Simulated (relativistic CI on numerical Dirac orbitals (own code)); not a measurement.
## Energy levels of Og LV

Calculated at this level of theory: Dirac-Coulomb-Breit CI, orbitals from a KLI potential per configuration, a model potential for QED, unscaled Slater integrals (own radial code, finite nucleus).

CI space (outside the closed core [Kr] 4d10): 4f14 5s2 5p2, 4f14 5s2 5p 5d, 4f14 5s 5p3, 4f14 5s2 5d2, 4f14 5p4, 4f14 5s2 5p 5f, 4f14 5s 5p2 5d, 4f14 5s2 5p 5g, 4f14 5s2 5f2, 4f14 5s 5p2 5f, 4f14 5p2 5d2, 4f12 5s2 5p4, 4f14 5s2 5d 5f, 4f14 5s 5p2 5g, 4f14 5s2 5p 6s, 4f14 5s2 5g2, 4f13 5s2 5p3, 4f14 5s 5p 5d2, 4f14 5s2 5d 6s, 4f14 5p3 5d, 4f13 5s 5p4, 4f14 5p2 5f2, 4f14 5s2 5d 5g, 4f14 5s2 5p 6p, 4f14 5s 5p 5d 5f, 4f14 5s2 5f 6s, 4f14 5p3 5f, 4f14 5s2 5f 5g, 4f14 5p2 5g2, 4f14 5s 5p 5d 6s, 4f13 5s2 5p 5d2, 4f14 5s2 5p 6d, 4f14 5s2 6s2, 4f14 5s 5p2 6s, 4f14 5p3 6s, 4f13 5s2 5p2 5d. Levels of other configurations are missing.

The lowest level is 4f14 5s2 5p2 3P_0, with 67 % of that term; Hund's rules for 4f14 5s2 5p2 give 3P with J = 0, in agreement.

```tsv
No.	Configuration	Term	J	E (eV)	%	jj configuration (%)
1	4f14 5s2 5p2	3P	0	0.00	67	5p1/2^2 (100)
2	4f14 5s2 5p2	3P	1	386.74	100	5p1/2 5p3/2 (100)
3	4f14 5s2 5p2	1D	2	390.38	66	5p1/2 5p3/2 (100)
4	5s 5p3(2P°)	3P°	2	512.59	49	5s 5p3/2 (99)
5	5s 5p3(2P°)	1P°	1	526.20	31	5s 5p3/2 (97)
6	4f14 5s2 5p 5d	3F°	2	576.96	75	5p1/2 5d3/2 (100)
7	4f14 5s2 5p 5d	3D°	1	593.03	50	5p1/2 5d3/2 (97)
8	4f14 5s2 5p 5d	3P°	2	648.25	47	5p1/2 5d5/2 (99)
9	4f14 5s2 5p 5d	3F°	3	648.99	47	5p1/2 5d5/2 (100)
10	5s 5p2(1S)<2S> 5d	3D	1	703.81	48	5s 5p1/2^2 5d3/2 (100)
11	5s 5p2(1S)<2S> 5d	3D	2	707.53	30	5s 5p1/2^2 5d3/2 (99)
12	5s 5p2(1S)<2S> 5d	3D	3	772.84	38	5s 5p1/2^2 5d5/2 (99)
13	4f14 5s 5p2 5d	3D	2	779.42	22	5s 5p1/2^2 5d5/2 (83)
14	4f14 5s2 5p2	3P	2	780.45	54	5p3/2^2 (83)
15	4f14 5s2 5p2	1S	0	789.26	67	5p3/2^2 (99)
16	4f14 5s2 5p 5f	3G	3	877.13	73	5p1/2 5f5/2 (99)
17	4f14 5s2 5p 5f	3F	2	883.63	45	5p1/2 5f5/2 (99)
18	5s 5p3(2D°)	3D°	2	892.96	50	5s 5p1/2 5p3/2^2 (99)
19	4f14 5s2 5p 5f	3D	3	899.24	53	5p1/2 5f7/2 (99)
20	4f14 5s2 5p 5f	3G	4	899.46	42	5p1/2 5f7/2 (99)
21	5s 5p3(2D°)	3D°	3	902.59	98	5s 5p1/2 5p3/2^2 (98)
22	5s 5p3(2P°)	3P°	0	907.24	97	5s 5p1/2 5p3/2^2 (97)
23	5s 5p3(4S°)	3S°	1	915.97	35	5s 5p1/2 5p3/2^2 (98)
24	5s 5p3(2D°)	1D°	2	916.16	74	5s 5p1/2 5p3/2^2 (96)
25	5s 5p3(2P°)	3P°	1	917.31	42	5s 5p1/2 5p3/2^2 (99)
26	4f13 5p3(2P°)	3G	5	918.67	53	4f7/2^7 5p3/2 (100)
27	4f13 5p3(2P°)	3D	2	919.60	30	4f7/2^7 5p3/2 (100)
28	4f13 5p3(4S°)	3F	3	921.37	34	4f7/2^7 5p3/2 (100)
29	4f13 5p3(2P°)	3F	4	923.46	50	4f7/2^7 5p3/2 (100)
30	4f13 5p3(2P°)	3D	1	967.48	61	4f5/2^5 4f7/2^8 5p3/2 (100)
31	4f13 5p3(2P°)	3G	4	970.34	27	4f5/2^5 4f7/2^8 5p3/2 (100)
32	4f13 5p3(2P°)	3F	2	971.93	46	4f5/2^5 4f7/2^8 5p3/2 (100)
33	4f13 5p3(2P°)	3F	3	973.69	33	4f5/2^5 4f7/2^8 5p3/2 (100)
34	4f14 5s2 5p 5d	3D°	2	977.10	50	5p3/2 5d3/2 (96)
35	4f14 5s2 5p 5d	3P°	0	979.15	97	5p3/2 5d3/2 (97)
36	4f14 5s2 5p 5d	3F°	3	979.55	51	5p3/2 5d3/2 (98)
37	4f14 5s2 5p 5d	3P°	1	979.75	55	5p3/2 5d3/2 (98)
38	5s 5p2(1S)<2S> 5f	3F°	2	1005.34	46	5s 5p1/2^2 5f5/2 (100)
39	5s 5p2(1S)<2S> 5f	3F°	3	1006.46	30	5s 5p1/2^2 5f5/2 (98)
40	5s 5p2(1S)<2S> 5f	3F°	4	1024.44	40	5s 5p1/2^2 5f7/2 (99)
41	4f14 5s 5p2 5f	3F°	3	1029.02	25	5s 5p1/2^2 5f7/2 (98)
42	4f14 5s2 5p 5d	3F°	4	1030.08	99	5p3/2 5d5/2 (99)
43	4f14 5s2 5p 6s	3P°	0	1031.59	100	5p1/2 6s (100)
44	4f14 5s2 5p 6s	3P°	1	1032.49	66	5p1/2 6s (99)
45	4f14 5s2 5p 5d	3P°	2	1036.42	44	5p3/2 5d5/2 (99)
46	4f14 5p4	3P	2	1042.16	62	5p3/2^2 (93)
47	4f14 5s2 5p 5d	3D°	3	1047.81	65	5p3/2 5d5/2 (97)
48	4f14 5p4	1S	0	1050.34	61	5p3/2^2 (92)
49	4f14 5s2 5p 5d	1P°	1	1050.84	62	5p3/2 5d5/2 (98)
50	5s 5p2(3P)<4P> 5d	5D	0	1080.16	81	5s 5p1/2 5p3/2 5d3/2 (97)
51	5s 5p2(3P)<4P> 5d	5D	1	1080.78	49	5s 5p1/2 5p3/2 5d3/2 (100)
52	5s 5p2(3P)<4P> 5d	5F	2	1080.83	44	5s 5p1/2 5p3/2 5d3/2 (97)
53	5s 5p2(3P)<4P> 5d	5F	3	1084.14	41	5s 5p1/2 5p3/2 5d3/2 (99)
54	5s 5p2(1D)<2D> 5d	3G	4	1092.73	33	5s 5p1/2 5p3/2 5d3/2 (97)
55	4f14 5s2 5p 6p	3D	1	1095.92	69	5p1/2 6p1/2 (93)
56	5s 5p2(3P)<2P> 5d	3F	2	1099.28	61	5s 5p1/2 5p3/2 5d3/2 (97)
57	5s 5p2(3P)<4P> 5d	3D	3	1100.61	26	5s 5p1/2 5p3/2 5d3/2 (98)
58	5s 5p2(1D)<2D> 5d	3P	1	1102.03	23	5s 5p1/2 5p3/2 5d3/2 (96)
59	5s 5p2(1D)<2D> 5d	3D	2	1102.89	32	5s 5p1/2 5p3/2 5d3/2 (97)
60	4f14 5s2 5p 6p	3P	0	1103.90	66	5p1/2 6p1/2 (99)
61	5s 5p2(1D)<2D> 5d	3G	3	1104.61	30	5s 5p1/2 5p3/2 5d3/2 (98)
62	5s 5p2(3P)<2P> 5d	3D	1	1104.76	39	5s 5p1/2 5p3/2 5d3/2 (95)
63	4f13 5p2(1S)<2F°> 5d	3P°	2	1107.34	26	4f7/2^7 5p1/2^2 5d3/2 (100)
64	4f13 5p2(1S)<2F°> 5d	3H°	5	1109.47	27	4f7/2^7 5p1/2^2 5d3/2 (100)
65	4f13 5p2(1S)<2F°> 5d	3F°	3	1111.98	23	4f7/2^7 5p1/2^2 5d3/2 (100)
66	4f13 5p2(1S)<2F°> 5d	3G°	4	1113.23	24	4f7/2^7 5p1/2^2 5d3/2 (100)
67	5s 5p2(1D)<2D> 5d	3D	1	1115.24	39	5s 5p1/2 5p3/2 5d3/2 (97)
68	5s 5p2(3P)<2P> 5d	3F	2	1117.60	31	5s 5p1/2 5p3/2 5d3/2 (95)
69	5s 5p2(1D)<2D> 5d	3P	0	1118.37	73	5s 5p1/2 5p3/2 5d3/2 (92)
70	4f14 5s2 5p 5g	3H°	4	1123.33	72	5p1/2 5g7/2 (99)
```

Energies count from the lowest computed level; ° marks odd parity. Percentages are summed over parent terms; the parents shown are those of the largest component, closed shells are left out there, and <> holds an intermediate term. Filled j subshells are mostly left out of the jj labels.

The mean weight of the leading LS term, summed over parents, in these 70 levels is 51 %, and that of the leading jj configuration (from the same eigenvectors) 98 %, so jj coupling describes them better and the LS labels are nominal.

At this charge energies of transitions that change n are usually good to better than 1 %, and those within a shell (Δn = 0) to a few per cent.

LS names give the leading component of a level, which can be under half, so a name can repeat, a term be missing and a line seem to break the LS rules.

The run behind this needed 2.7 s (wall time) on one thread (processor not recorded).
